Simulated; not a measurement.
Results at the PBE0-D4/def2-TZVP geometry: HOMO energy (PBE0/def2-TZVPP) -7.32 eV; HOMO–LUMO gap (B3LYP/def2-TZVPP) 6.03 eV; LUMO energy (ωB97M-V/def2-TZVPP) 0.80 eV.

Each molecule was computed in one conformer, which needn't be the lowest.

(1) Which molecule gave them?
A. `FC[SiH2][AlH][Cl]`
B. `C#C[SiH2][AlH2]`
C. `P[SiH2]CCl`
D. `CC1(Cl)C[SiH2]1`

Results:

(1) A. The others give `P[SiH2]CCl`: -7.66, 7.29, 1.87; `C#C[SiH2][AlH2]`: -7.31, 4.84, -0.44; `CC1(Cl)C[SiH2]1`: -6.87, 6.26, 1.50.

B3LYP here is the variant with VWN-RPA as its local correlation; programs differ in this.

Wall times of runs on species here: PBE0-D4/def2-TZVP vibrational analysis (2 runs), 3.4 to 4.1 min each. They ran on 2 threads of Arm Neoverse N1 or Arm Neoverse V1. Shared hosts; development build.
